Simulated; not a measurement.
Kinetic energies: the exact non-interacting value of the Kohn-Sham orbitals and orbital-free approximations, as 100 (|E| - |E exact|)/|E exact|, negative where the magnitude is too small. Species: Cn [Rn] 5f14 6d10 7s2; Ce4+ [Xe]; Ba2+ [Xe]; Be [He] 2s2; Cr [Ar] 3d5 4s1. All-electron calculation, non-relativistic Kohn-Sham, LDA (Slater exchange, Perdew-Wang correlation), spin-polarised, spherical densities, point nucleus. Program: a radial shooting solver on a logarithmic mesh with Libxc functionals. Every spin shell is full or empty, so the densities are truly spherical. Functionals are evaluated on that one density, not self-consistently.

functional            Cn     Ce4+     Ba2+       Be       Cr
exact (hartree)  40921.3  8556.52  7875.69  14.3088  1040.86
Thomas-Fermi       -4.13    -5.13    -5.15   -10.26    -6.71
von Weizsacker    -68.42   -60.41   -59.98    -6.60   -46.68
TF + vW/9          -0.62    -0.73    -0.71    +0.12    -0.79
TF + vW/5          +2.18    +2.79    +2.85    +8.42    +3.95
LC94               +0.04    +0.01    +0.03    +0.09    -0.04
revAPBEK           +0.16    +0.22    +0.24    +0.92    +0.34
Perdew 92          -0.62    -0.72    -0.70    +0.14    -0.78
Thakkar            -0.87    -0.68    -0.65    +0.33    -0.40
PG1               +10.89   +14.15   +14.35   +46.76   +20.55
DePristo-Kress     -0.20    -0.17    -0.15    -1.38    -0.10
Ernzerhof          -0.45    -0.47    -0.45    +2.21    -0.33

Time and hardware: 5 timed runs behind this took 0.07 to 0.3 s of wall time each (median 0.18 s), on one thread (processor not recorded).
